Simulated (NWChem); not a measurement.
# C$_{4}$H$_{5}$NO; SMILES Nc1ccoc1

```xyz
11

N     -0.0197     2.0960     0.0751
C     -0.0178     0.7090     0.0045
C      1.1482    -0.1289     0.0135
C      0.6883    -1.4120     0.0072
O     -0.6499    -1.4396    -0.0016
C     -1.0843    -0.1517    -0.0089
H      0.7566     2.5287    -0.4116
H     -0.8937     2.5241    -0.2067
H      2.1877     0.1923     0.0362
H      1.1934    -2.3751     0.0090
H     -2.1601    -0.0014    -0.0062
```
Atoms are numbered in this order, from 1.

STO-3G and 3-21G are far too small for this property and stand as cheap habits. Coordinates come from a PBE0/def2-SVP optimisation.

Task: Give the principal values of the shielding tensors (ppm) of N1, C2, C3, C4, O5 from Hartree-Fock/STO-3G, GIAO (NWChem), with their diamagnetic and paramagnetic parts as GIAO splits them.

Result: 
| atom | σ11 | σ22 | σ33 | isotropic | diamagnetic | paramagnetic |
|---|---|---|---|---|---|---|
| N1 | 275.8 | 285.7 | 308.4 | 290.0 | 310.3 | -20.3 |
| C2 | 54.9 | 113.4 | 197.8 | 122.0 | 253.7 | -131.7 |
| C3 | 62.1 | 142.1 | 213.4 | 139.2 | 253.8 | -114.6 |
| C4 | 40.6 | 114.4 | 181.7 | 112.2 | 256.0 | -143.8 |
| O5 | 62.0 | 172.1 | 366.7 | 200.3 | 377.3 | -177.0 |
